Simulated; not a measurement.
Results of a calculation; reference values are marked as such.
All-electron atom: Cn I in [Rn] 5f14 6d10 7s1 7p1 (a chosen configuration; the ground configuration is not known). Level of theory: Dirac Kohn-Sham, XLYP, spin-unpolarised, spherical densities, point nucleus; open shells fill j = l - 1/2 first (a radial shooting solver on a logarithmic mesh with Libxc functionals).

Radial electron density D(r) = 4 pi r^2 rho(r):

```
   r/bohr * D(r) (the largest magnitude, 227, reaches the edge; | marks zero)
   0.0024 |                                     *
 0.003359 |                                            *
   0.0047 |                                                *
 0.006577 |                                                *
 0.009203 |                                            *
  0.01288 |                                        *
  0.01802 |                                           *
  0.02522 |                                                    *
  0.03529 |                                                     *
  0.04938 |                                             *
   0.0691 |                                                 *
  0.09669 |                                                      *
   0.1353 |                                        *
   0.1893 |                                         *
   0.2649 |                                   *
   0.3708 |                  *
   0.5188 |                 *
    0.726 |           *
    1.016 |     *
    1.422 |  *
    1.989 |*
    2.784 |*
    3.895 *
    5.451 *
    7.628 *
    10.67 *
```

D(r) has 5 maxima, at r = 0.00547, 0.0306, 0.0885, 0.210, 0.487 bohr, and minima at 0.0134, 0.0539, 0.154, 0.415 bohr, inside which lie 2.26, 10.53, 30.35, 63.65 electrons.

Timing: the calculation behind this took 0.24 s (wall time) on one thread of Arm Neoverse V2. The host was shared, so the time is rough.
